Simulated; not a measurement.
Gas-phase electronic energies from the program, PBE0-D4/def2-TZVP geometries. CCSD(T)/CBS is the MP2 limit (def2-TZVPP, def2-QZVPP) plus CCSD(T) − MP2 in def2-TZVPP, frozen cores. This one scheme is used for every species. Functionals use def2-TZVPP. B3LYP here is the variant with VWN-RPA as its local correlation; programs differ in this. HSE06 is defined as in plane-wave codes. One conformer a species, not always the lowest.

Reaction (ligand exchange at the Si–N bond): `BN([SiH2]C)[Si](C)(C)C` + `BN[SiH2][SiH3]` → `BN([SiH2][SiH3])[Si](C)(C)C` + `BN[SiH2]C`

```csv
level,ΔE (kcal/mol),difference from CCSD(T)/CBS
LDA (SPW92),-0.2,0.1
PBE-D4,-0.3,0.0
revPBE-D4,-0.4,-0.1
BLYP-D4,-0.4,-0.1
r2SCAN-D4,-0.2,0.1
B97M-V,-0.2,0.1
PBE0-D4,-0.3,0.0
B3LYP-D4,-0.4,-0.1
r2SCANh-D4,-0.2,0.1
r2SCAN0-D4,-0.2,0.1
HSE06-D4,-0.3,0.0
BHLYP-D4,-0.4,-0.1
CAM-B3LYP-D4,-0.3,0.0
ωB97X-V,-0.2,0.1
ωB97M-V,-0.3,0.0
B2PLYP,-0.1,0.2
PBE-QIDH,-0.2,0.1
PBE,-0.1,0.2
r2SCAN,-0.1,0.2
PBE0,-0.1,0.2
B3LYP,0.1,0.4
r2SCANh,-0.1,0.2
r2SCAN0,-0.1,0.2
CAM-B3LYP,0.0,0.3
RPA@PBE/def2-TZVPP,-0.3,0.0
HF/def2-SVP,-0.3,0.0
MP2/def2-SVP,-0.6,-0.3
CCSD/def2-SVP,-0.5,-0.2
CCSD(T)/def2-SVP,-0.5,-0.2
HF/def2-TZVPP,0.1,0.4
MP2/def2-TZVPP,-0.4,-0.1
SCS-MP2/def2-TZVPP,-0.3,0.0
CCSD/def2-TZVPP,-0.2,0.1
CCSD(T)/def2-TZVPP,-0.3,0.0
HF/def2-QZVPP,0.1,0.4
MP2/def2-QZVPP,-0.3,0.0
SCS-MP2/def2-QZVPP,-0.3,0.0
HF/CBS(def2),0.1,0.4
MP2/CBS(def2),-0.3,0.0
CCSD/CBS(def2),-0.2,0.1
CCSD(T)/CBS,-0.3,0
```

Largest T1 diagnostic among the species: 0.013.

Leaving LDA and LC-ωPBE aside and taking each functional with its dispersion term where it has one, the values spread over 0.3 kcal/mol, from BLYP-D4 to B2PLYP.

CCSD(T)/CBS has its own doubt, a few kJ/mol and more with outer-core shells, so smaller differences from it don't rank the levels.

Wall-clock times of runs on species here (12 to 24 atoms): BLYP-D4/def2-TZVPP single point (4 runs), 2 to 5.5 s each on 2 to 5 threads, plus one NVIDIA H100 GPU for 2 of the runs; PBE0-D4/def2-TZVP vibrational analysis (2 runs), 2 to 3.8 min each on 2 to 4 threads. They ran on AMD EPYC 7R13 or Arm Neoverse V2 (where recorded). Some hosts and some GPUs were shared with other jobs. The program was a development build.
